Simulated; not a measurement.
The numbers below are computed, except where a source is named.
Question: Spin polarisation of the 4f11 shell in the erbium ion Er3+. Start: [Xe] 4f(up 5.5, down 5.5); electrons of 4f are moved from spin down to spin up, other shells keep equal spins. Level of theory: scalar-relativistic Kohn-Sham, r2SCAN, spin-polarised, spherical densities, finite nucleus; meta-GGA in the generalised Kohn-Sham scheme; Fermi nuclear charge, rms radius of each element as measured or else 0.836 A^(1/3) + 0.57 fm (a radial shooting solver on a logarithmic mesh with Libxc functionals). Estimate the energy gained and the exchange splitting at a moment of 3 Bohr magnetons.

Answer: At moment 3 the spin-polarisation energy is -2.457 eV and the 4f exchange splitting 3.274 eV, that is 1.091 eV per Bohr magneton; E = -I m^2/4 would give I = 1.092 eV.

Cost: of two timed runs behind this, the shorter needed 0.37 s of wall time and the longer 0.39 s, on one thread (processor not recorded).
